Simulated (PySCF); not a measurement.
Heavy-atom effects in InMe2(S2COMe) (COC1[S][In]([CH3])([CH3])<-[S]=1, C$_{4}$H$_{9}$InOS$_{2}$)

Geometry (Å), atoms numbered from 1 in this order:
```xyz
17

In    1.4829   -0.0692    0.4035
C     1.6907   -0.1351    2.5451
H     2.4498    0.5874    2.8789
H     1.9927   -1.1401    2.8735
H     0.7258    0.1205    3.0038
C     2.6835   -0.4935   -1.3312
H     2.0744   -0.3343   -2.2316
H     3.0323   -1.5363   -1.3120
H     3.5596    0.1702   -1.3676
S    -0.1121    1.9249   -0.1909
C    -1.2762    0.6979   -0.3905
O    -2.4713    1.1140   -0.7472
C    -3.5229    0.1825   -0.9406
S    -0.9530   -0.9593   -0.1572
H    -4.3980    0.7758   -1.2301
H    -3.2631   -0.5343   -1.7341
H    -3.7234   -0.3718   -0.0114
```

Method: GIAO shieldings at PBE0/pcSseg-1 (x2c-TZVPall-2c with s functions decontracted on In, pcSseg-1 with s functions decontracted on S), no solvent, Gaussian nuclear model, structure from PBE0-D3(BJ)/def2-SVP; PySCF 2.14.0.

Equivalent atoms are averaged.

Isotropic shieldings, spin-free X2C:
| atoms | σ (ppm) |
| --- | --- |
| In1 | 2902 |
| S10/S14 | 256.9 |
| O12 | 66.7 |
| C2/C6 | 190.0 |
| C11 | -57.3 |
| C13 | 124.1 |
| H3/H4/H5/H7/H8/H9 | 30.97 |
| H15/H16/H17 | 27.31 |

**Question.** What does spin–orbit coupling add to each value?

**Answer.** 
```tsv
atoms	place against the nearest atom past Zn	spin change	σ, full (ppm)
In1	itself	+785	3687
S10/S14	bonded	+29.6	286.5
O12	3 bonds away	-1.5	65.1
C2/C6	bonded	-3.7	186.2
C11	2 bonds away	+7.5	-49.8
C13	4 bonds away	+1.0	125.2
H3/H4/H5/H7/H8/H9	2 bonds away	-0.08	30.89
H15/H16/H17	5 bonds away	+0.02	27.33
```

Spin change: spin–orbit X2C less spin-free X2C; at a heavy nucleus it also holds the spin-dependent field terms, which shield all compounds of the element alike (a few ppm at F already). Among H and C the largest spin change is at C11 (2 bonds away): shielded by 7.5 ppm, so its chemical shift falls against a spin-free estimate.

**Question.** How much does spin–orbit coupling lower the total energy, and what happens to the HOMO–LUMO gap?

**Answer.** With screened-nuclear spin–orbit coupling the energy falls by 19.7 eV, nearly all of it in the cores of the heavy atoms; the gap stays at 5.54 eV.

Run times: of two timed runs behind this (inputs of 17 atoms), the shorter took 3 min of wall time and the longer 9.9 min, on one thread of Arm Neoverse V1. The hosts were shared with other jobs, which can slow a run.
